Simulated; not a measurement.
`O[CH2][Al]([F])[Cl]` + `C[SeH]` → `C[Se][Al]([F])[Cl]` + CH₃OH at 700 K and 1 bar (ligand exchange at the Al–C bond).

Gas-phase electronic energies from the program, PBE0-D4/def2-TZVP geometries. CBS: MP2 limit from def2 TZ/QZ plus the TZ coupled-cluster correction, frozen cores. This one scheme is used for every species. For Se outer-core shells are correlated without core-valence functions, which leaves a few kJ/mol of doubt a bond. Scalar relativity is left out up to krypton. Each species was taken in one conformer, which may not be the lowest.

```csv
species,CCSD(T)/CBS energy (Eh),H − E (kJ/mol),S (J/(mol·K))
`O[CH2][Al]([F])[Cl]`,-916.75521,189.1,458.7
`C[SeH]`,-2441.15625,157.6,325.3
`C[Se][Al]([F])[Cl]`,-3242.34628,185.0,491.6
CH₃OH,-115.61712,170.8,288.5
```

H − E and S are ideal-gas, rigid-rotor, harmonic terms from PBE0-D4/def2-TZVP, for one conformer and one mirror image of each species. 1 Eh = 2625.50 kJ/mol, R = 8.31446 J/(mol·K).

**Question.** By hand: ΔE, ΔH, ΔS and ΔG.

**Answer.** ΔE = (-3242.34628) + (-115.61712) − (-916.75521) − (-2441.15625) = -0.05194 Eh = -136.4 kJ/mol. Δ(H − E) = 185.0 + 170.8 − 189.1 − 157.6 = 9.1, so ΔH = -127.3 kJ/mol. ΔS = 491.6 + 288.5 − 458.7 − 325.3 = -3.9 J/(mol·K). ΔG = -127.3 − 700 × (-3.9)/1000 = -124.6 kJ/mol.

**Question.** By hand: the equilibrium constant, and the temperature at which ΔG would vanish if ΔH and ΔS stayed fixed.

**Answer.** log₁₀ K = −ΔG/(RT ln 10) = 9.3. ΔG = 0 at ΔH/ΔS = 32641 K, far beyond where these terms or the molecules hold.

The number of gas molecules stays the same, so ΔS is small and ΔH decides. A doubt of 5 kJ/mol in ΔE shifts log₁₀ K by 0.4 here. Other conformers and mirror images would add mixing entropy, several J/(mol·K) or more a flexible species. Modes under 60 cm⁻¹, often nearly free rotors, make the harmonic entropy too high. These are equilibria of isolated gas molecules and say nothing of rates. Largest T1 diagnostic: 0.011 (customary marks: 0.02 for closed shells, 0.045 for open ones).

Wall-clock times of runs on species here (6 to 8 atoms): PBE0-D4/def2-TZVP relaxation (4 runs), 6 s to 2 min each; PBE0-D4/def2-TZVP vibrational analysis (4 runs), 29 s to 2.9 min each. They ran on 2 to 4 threads of Arm Neoverse V1 (where recorded). Some hosts were shared, and the program was a development build.
